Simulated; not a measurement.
Q: Valence configurations of Bk I (all share [Rn]). Method: Dirac Kohn-Sham, PBEsol, spin-unpolarised, spherical densities, finite nucleus; open shells fill j = l - 1/2 first; Fermi nuclear charge, rms radius 5.82 fm (estimated from 0.836 A^(1/3) + 0.57 fm); computed with a radial shooting solver on a logarithmic mesh with Libxc functionals. Order these by energy: 5f8.5 6d0.5 7s2; 5f9 6d2; 5f9 7s2; 5f8 7s2 7p1; 5f7 7s2 7p2; 5f8 6d1 7s2; 5f9 7s1 7p1; 5f9.5 7s1.5; 5f9 6d1 7s1.

A: From the lowest, in eV above it: 5f9 7s2 0.000; 5f9.5 7s1.5 1.044; 5f8.5 6d0.5 7s2 1.049; 5f9 7s1 7p1 2.719; 5f8 6d1 7s2 2.754; 5f9 6d1 7s1 2.803; 5f8 7s2 7p1 3.722; 5f9 6d2 5.639; 5f7 7s2 7p2 12.661. NIST lists [Rn] 5f9 7s2 as the ground configuration; this level of theory agrees among the configurations tried. The energies are those of spherical spin-averaged densities, not of single terms. No valid solution was reached for [Rn] 5f10 7s1.

Timing: 10 timed runs behind this (1 unconverged or failed) lasted 0.26 to 2.5 s of wall time each (median 0.29 s), on one thread (processor not recorded).
